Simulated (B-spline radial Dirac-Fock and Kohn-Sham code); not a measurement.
## Photoelectron lines of No⁶⁺ at Cr Kα (5414.7 eV)

System: nobelium as No⁶⁺, 1s2 2s2 2p6 3s2 3p6 3d10 4s2 4p6 4d10 4f14 5s2 5p6 5d10 5f10 6s2 6p6.

Level of theory: the independent-particle Dirac-Slater model, thresholds from Dirac-Fock; a radial finite-basis atomic code. The asymmetry parameter β is from the dipole term alone. Kinetic energies are from the vacuum level. Open shells are spread statistically over j, without multiplet splitting.

The last column is dσ/dΩ = σ/(4π) · [1 + β P₂(cos θ)] at θ = 0° from the polarisation vector of linearly polarised light.

```csv
subshell,electrons,binding (eV),kinetic (eV),σ (kb),β,dσ/dΩ (kb/sr)
3d3/2,4,5134.8,279.9,106,0.39,11.7
3d5/2,6,4849.3,565.4,142,0.76,19.9
4s,2,2207.2,3207.5,5.13,1.54,1.04
4p1/2,2,1999.1,3415.6,6.43,1.59,1.33
4p3/2,4,1577.4,3837.3,17.6,1.54,3.56
4d3/2,4,1252.5,4162.2,19.3,1.34,3.59
4d5/2,6,1178.5,4236.2,25.8,1.38,4.88
4f5/2,6,749.0,4665.7,9.93,1.06,1.63
4f7/2,8,728.9,4685.8,12.1,1.03,1.95
5s,2,596.2,4818.5,1.64,1.59,0.338
5p1/2,2,507.5,4907.2,1.93,1.70,0.415
5p3/2,4,397.5,5017.2,4.72,1.63,0.987
5d3/2,4,265.3,5149.4,4.22,1.42,0.814
5d5/2,6,248.6,5166.1,5.56,1.41,1.07
5f5/2,4.29,101.1,5313.6,1.06,1.07,0.174
5f7/2,5.71,98.29,5316.4,1.27,1.03,0.205
6s,2,157.6,5257.1,0.389,1.61,0.0807
6p1/2,2,125.8,5288.9,0.409,1.71,0.0882
6p3/2,4,103.3,5311.4,0.926,1.64,0.195
```

Branching ratios of the spin-orbit partners (statistical value in brackets): 3d 1.34 (1.50), 4p 2.74 (2.00), 4d 1.34 (1.50), 4f 1.22 (1.33), 5p 2.44 (2.00), 5d 1.32 (1.50), 5f 1.20 (1.33), 6p 2.27 (2.00).

Values without a named source are computed, but for edge energies of neutral atoms, which are taken from tables.
